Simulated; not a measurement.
Program: an electronic-structure code. Geometries: PBE0-D4/def2-TZVP. ΔE: electronic, gas phase. CCSD(T)/CBS adds triple-zeta CCSD(T) − MP2 to the extrapolated MP2 energy (def2 sets, frozen cores). This one scheme is used for every species. DFT in def2-TZVPP. B3LYP here is the variant with VWN-RPA as its local correlation; programs differ in this. For As outer-core shells are correlated without core-valence functions, which leaves a few kJ/mol of doubt a bond. Scalar relativity is left out up to krypton. One conformer a species, not always the lowest.

Reaction (silylene formation by 1,1-elimination): `[SiH3]C[AsH][SiH3]` → `C[AsH][SiH3]` + `[SiH2]`

`[SiH3]C[AsH][SiH3]`:

Cartesian coordinates in Å:
```
Si -0.840 -1.655 -1.520
C -0.652 -0.537 -0.029
As 0.095 1.233 -0.543
Si 0.947 1.778 1.591
H -1.491 -2.938 -1.140
H -1.668 -0.985 -2.557
H 0.498 -1.952 -2.097
H -1.635 -0.341 0.408
H -0.036 -1.022 0.731
H 1.447 0.706 -1.012
H 1.852 2.953 1.492
H 1.684 0.637 2.201
H -0.199 2.124 2.474
```

`C[AsH][SiH3]`:

Z-matrix (Å, degrees):
```
C
As 1 1.980
H 1 1.089 2 112.6
H 1 1.090 2 108.4 3 121.4
H 1 1.090 2 108.2 3 -121.1
Si 2 2.360 1 96.1 3 46.4
H 2 1.525 1 96.2 3 -46.2
H 6 1.487 2 109.8 1 -168.6
H 6 1.488 2 108.4 1 72.7
H 6 1.489 2 112.3 1 -46.9
```

`[SiH2]`:

```xyz
3

Si   -0.208   -0.659   -0.170
H     1.000    0.203   -0.521
H    -0.792    0.456    0.692
```

| level | ΔE (kcal/mol) | difference from CCSD(T)/CBS |
| --- | --- | --- |
| PBE-D4 | 57.0 | 0.4 |
| PBE0-D4 | 58.9 | 2.3 |
| B3LYP-D4 | 54.9 | -1.7 |
| ωB97X-V | 58.3 | 1.7 |
| ωB97M-V | 55.1 | -1.5 |
| B2PLYP | 54.6 | -2.0 |
| PBE | 54.6 | -2.0 |
| PBE0 | 56.9 | 0.3 |
| B3LYP | 51.2 | -5.4 |
| HF/def2-TZVPP | 50.5 | -6.1 |
| MP2/def2-TZVPP | 60.1 | 3.5 |
| CCSD/def2-TZVPP | 53.6 | -3.0 |
| MP2/def2-QZVPP | 61.1 | 4.5 |
| SCS-MP2/def2-QZVPP | 57.9 | 1.3 |
| HF/CBS(def2) | 50.7 | -5.9 |
| CCSD/CBS(def2) | 55.3 | -1.3 |
| CCSD(T)/CBS | 56.6 | 0 |

Largest T1 diagnostic among the species: 0.014.

The D4 term adds +3.8 kcal/mol with B3LYP and +2.1 kcal/mol with PBE0; it sums over pairs of atoms, weighted by their polarisabilities, and B3LYP, whose exchange is more repulsive, gets the larger term. From PBE to PBE0 (25 % exact exchange), in def2-TZVPP and without D4, ΔE moves by +2.2 kcal/mol. In def2-TZVPP, CCSD(T) changes the Hartree–Fock value by +4.4 kcal/mol (the triples alone add +1.3 kcal/mol) and MP2 changes it by +9.6 kcal/mol.

CCSD(T)/CBS has its own doubt, a few kJ/mol and more with outer-core shells, so smaller differences from it don't rank the levels.

Wall times of runs on species here (3 to 13 atoms): PBE-D4/def2-TZVPP single point (3 runs), 0.3 to 3.9 s each on 2 to 4 threads; CCSD(T)/def2-QZVPP single point, 2.1 s on 2 threads; B97M-V/def2-TZVPP single point (2 runs), 0.65 to 5.5 s each on 2 to 4 threads; wB97M-V/def2-TZVPP single point (3 runs), 0.85 to 20 s each on 2 to 4 threads; MP2/def2-QZVPP single point (2 runs), 12 to 43 s each on 4 threads; CCSD(T)/def2-TZVPP single point (3 runs), 0.35 s to 6.6 min each on 2 to 4 threads. They ran on Arm Neoverse V1 or Arm Neoverse V2 (where recorded). Some hosts were shared, and the program was a development build.
